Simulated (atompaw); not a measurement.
# Which change was made? (Ra, PAW (atompaw))

```
Element                 : Ra
Generator               : atompaw 4.2.0.5
Type                    : PAW
Functional              : LDA (PW92)
Relativity              : scalar-relativistic
Frozen core             : [Xe] 4f14 5d10 6s2
Valence charge          : 8
Reference configuration : 6p6 6d0 7s2 7p0
Partial waves           : 7s (bound): rc 3.00 bohr; 7s channel at 0.15 Ry: rc 3.00 bohr; 6p (bound): rc 3.00 bohr; 7p (bound, empty): rc 3.00 bohr; 6d (bound, empty): rc 3.00 bohr; 6d channel at 0.3 Ry: rc 3.00 bohr
Local potential         : troulliermartins scheme with l = 3 at 0 Ry, radius 2.70 bohr
Core correction         : smooth core density matched at 2.25 bohr
Augmentation charge     : besselshape compensation charge, radius 2.25 bohr; PAW radius 3.00 bohr; waves and projectors: custom polynom2 7 10 vanderbiltortho
```

Cutoffs, loose and tight: the cutoffs (Ry, on a coarse ladder) from which the occupation-weighted sum of valence levels, in a spherical-Bessel basis at the reference potential, stays within 10 and 1 mRy of its value at 400 Ry. They see the waves, projectors and local potential, not the compensation charge or the core.

The base gives: outcome: generated; cutoff, loose: 18 Ry; cutoff, tight: 40 Ry; bound ghosts: s.

(1) After one change the result is: outcome: generated; cutoff, loose: 6 Ry; cutoff, tight: 8 Ry; bound ghosts: s, p. Which change was it?
A. core [Rn], valence charge 2; reference 6d0 7s1 7p0; waves now 7s (bound): rc 3.00 bohr; 7s channel at 2.45 Ry: rc 3.00 bohr; 7p (bound): rc 3.00 bohr; 7p channel at 3.75 Ry: rc 3.00 bohr; 6d (bound): rc 3.00 bohr; 6d channel at 3.6 Ry: rc 3.00 bohr; local potential troulliermartins scheme with l = 3 at 0 Ry, radius 2.00 bohr; core correction smooth core density matched at 1.85 bohr; augmentation besselshape compensation charge, radius 2.70 bohr; PAW radius 3.00 bohr; waves and projectors: custom polynom2 7 10 vanderbiltortho
B. all radii scaled by about 0.80 (s 2.40, p 2.40, d 2.40 bohr); local potential troulliermartins scheme with l = 3 at 0 Ry, radius 2.16 bohr; augmentation besselshape compensation charge, radius 1.80 bohr; PAW radius 2.40 bohr; waves and projectors: custom polynom2 7 10 vanderbiltortho; core correction smooth core density matched at 1.80 bohr
C. local potential troulliermartins scheme with l = 3 at 0 Ry, radius 2.38 bohr

## Answers

(1) A. The others give: local potential troulliermartins scheme with l = 3 at 0 Ry, radius 2.38 bohr → outcome: generated; cutoff, loose: 18 Ry; cutoff, tight: 40 Ry; bound ghosts: s, p | all radii scaled by about 0.80 (s 2.40, p 2.40, d 2.40 bohr); local potential troulliermartins scheme with l = 3 at 0 Ry, radius 2.16 bohr; augmentation besselshape compensation charge, radius 1.80 bohr; PAW radius 2.40 bohr; waves and projectors: custom polynom2 7 10 vanderbiltortho; core correction smooth core density matched at 1.80 bohr → outcome: generated; cutoff, loose: 15 Ry; cutoff, tight: 40 Ry; bound ghosts: s.

Cost: 4 timed runs behind this took 13 to 24 s of wall time each, on one thread (processor not recorded).
